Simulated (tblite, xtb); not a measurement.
C$_{3}$H$_{9}$OSi, charge +1, singlet, at a GFN2-xTB geometry (a state made from the parent by changing its charge). Base run: xtb 6.7.1 with GFN1-xTB.

Input for xtb:
```
$ xtb mol.xyz --gfn 1 --chrg 1 --json

# file mol.xyz
14

C      1.40616693    -1.59921374    -0.31995285
C      1.79401661    -0.14021016    -0.21264551
O      0.68443354     0.70445607     0.06635947
Si    -0.85297082     0.90410602     0.23976636
C     -2.17600773    -0.40790840     0.05387261
H      2.29402823    -2.18794393    -0.53168011
H      0.69386912    -1.74957003    -1.12767145
H      0.97746640    -1.95207760     0.61484917
H      2.51029938     0.01941148     0.59779937
H      2.23076094     0.22188191    -1.14742228
H     -0.98918315     2.30504349     0.55186372
H     -2.53508052    -0.47107097    -0.97637970
H     -1.81174237    -1.40148815     0.33119651
H     -3.04934977    -0.19332543     0.67219459
```

Programs used: tblite, xtb; a row that names a program was run with it.

Variants of this job, named by their change:

```tsv
change	ΔE vs base (mEh)	HOMO-LUMO gap (eV)	G_solv (kcal/mol)	SCF cycles
base	0.000	5.10	-	12
program = tblite; method = gfn1; option = (--alpb, water)	-69.583	-	-	-
alpb = benzene	[?]	[?]	[?]	11
program = tblite; method = gfn1; option = (--guess, eeq)	0.000	-	-	-
acc = 0.0001	0.000	5.10	-	16
alpb = ch2cl2	-69.110	5.26	-43.49	11
program = tblite; method = gfn1; option = (--etemp, 2000)	0.000	-	-	-
program = tblite; method = gfn1; option = --spin-polarized	0.000	-	-	-
etemp = 1000	0.000	5.10	-	12
acc = 30	0.000	5.10	-	8
```

Problem. Some entries are withheld; supply them.

Solution. 
- alpb = benzene, ΔE vs base (mEh): -63.098
- alpb = benzene, HOMO-LUMO gap (eV): 5.24
- alpb = benzene, G_solv (kcal/mol): -39.67

ALPB and GBSA are two models with their own fitted parameters for each solvent, which aren't always the measured dielectric constant.
